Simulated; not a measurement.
Problem. Successive ionisation energies (eV) of one element, from differences of total energies of ions in their ground configurations, starting at charge 66: 4679.1, 4756.2, 4856.0, 4935.4, 5013.7, 5221.3, 5306.4, 9461.1, 9647.0, 9833.5, 10020.4, 10207.5, 10449.5, 10642.9, 10837.0, 11031.4, 11225.8, 11753.4, 11917.0, 12077.7, 12290.2, 12456.3. All-electron calculation, non-relativistic Kohn-Sham, PBE, spin-polarised, spherical densities, point nucleus; open shells are filled with parallel spins first (spin-orbit coupling, left out, can overturn this in heavy ions); relativity is left out, which matters for an element this heavy. Program: a radial shooting solver on a logarithmic mesh with Libxc functionals. Which element is it?

Solution. Mendelevium (Z = 101). The first species listed is Md66+ in [Ar] 3d10 4s2 4p5, the last Md87+ in [Ne] 3s2 3p2.

Cost: 23 timed runs behind this took 0.08 to 0.14 s of wall time each (median 0.1 s), on one thread (processor not recorded).
